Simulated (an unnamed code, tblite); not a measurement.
Cost and result up the ladder for [Cu(SeMe)2]- (C2H6CuSe2⁻) (11 atoms). Total charge -1; singlet. Geometry: B3LYP-D4/def2-SVPD.

```
atom   x (Å)   y (Å)   z (Å)
 Cu1   0.971   0.077  -0.600
 Se2   1.999  -1.345   0.913
  C3   1.377  -0.503   2.608
  H4   1.787   0.510   2.710
  H5   1.722  -1.115   3.454
  H6   0.281  -0.446   2.632
 Se7  -0.086   1.498  -2.094
  C8  -1.772   0.472  -2.364
  H9  -1.565  -0.494  -2.843
 H10  -2.442   1.055  -3.012
 H11  -2.273   0.291  -1.404
```

The unnamed code on 4 threads of Arm Neoverse N1 on a shared host; xTB runs through tblite. Times are rough, summed over both states, and most runs start from the orbitals of an earlier one. PBE0-D4/def2-TZVPD serves as the yardstick here, not as an exact answer. The other state is a doublet.

The xTB rows come from tblite. HOMO above LUMO, or a gap near zero within one spin, warns that the state may not be the lowest or that an electron is smeared out.

Raw xTB energies of ions are shifted by several eV.

```
                           level  functions  wall time  vertical IE (eV)  difference from PBE0-D4/def2-TZVPD (eV)                                  remarks
                        GFN1-xTB         47          –              7.74                                     4.61                                        –
                        GFN2-xTB         41          –              7.91                                     4.78                                        –
               PBE-D4/def2-TZVPD        290       27 s              2.79                                    -0.34  gap within one spin near zero (doublet)
            r2SCAN-D4/def2-TZVPD        290       59 s              2.88                                    -0.25  gap within one spin near zero (doublet)
PBE0-D4/def2-TZVPD (with forces)        290       69 s              3.13                                     0.00                                        –
```
